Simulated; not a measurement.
Calculated with an electronic-structure code (gas phase, PBE0-D4/def2-TZVP geometries, no zero-point term in ΔE). CBS: MP2 limit from def2 TZ/QZ plus the TZ coupled-cluster correction, frozen cores. DFT in def2-TZVPP. B3LYP here is the variant with VWN-RPA as its local correlation; programs differ in this. Scalar relativity is left out up to krypton. Each species was taken in one conformer, which may not be the lowest.

`CC(C)(C)[O][Zn][F]` + `N[SiH2][SiH2]N` → `CN[SiH2][SiH2]N` + `CC(C)[O][Zn][F]`  (substitution at a C–C bond)

Q: Is it downhill or uphill in electronic energy at CCSD(T)/CBS, and by how much? (Estimate.)

A: the program gave: Uphill: ΔE = +58.5 kJ/mol.

Q: What do these levels give: r2SCAN-D4, B3LYP-D4, PBE0, MP2/def2-TZVPP, SCS-MP2/def2-TZVPP, HF/def2-QZVPP? (Estimate.)

A: the program gave: r2SCAN-D4 55.0, B3LYP-D4 47.6, PBE0 48.3, MP2/def2-TZVPP 61.6, SCS-MP2/def2-TZVPP 56.5, HF/def2-QZVPP 44.0 kJ/mol.

Largest T1 diagnostic among the species: 0.016.

In def2-TZVPP, CCSD(T) changes the Hartree–Fock value by +12.5 kJ/mol (the triples alone add +1.8 kJ/mol) and MP2 by +17.1 kJ/mol. The D4 term adds +3.4 kJ/mol with B3LYP and +1.6 kJ/mol with PBE0; it sums over pairs of atoms, weighted by their polarisabilities, and B3LYP, whose exchange is more repulsive, gets the larger term.

Wall times of runs on species here: PBE0-D4/def2-TZVP vibrational analysis (2 runs), 68 s to 4.9 min each. They ran on 2 to 4 threads of Intel Xeon 6975P-C (where recorded), plus one NVIDIA H100 GPU for one of the runs. Some shared hosts and GPUs; development build.
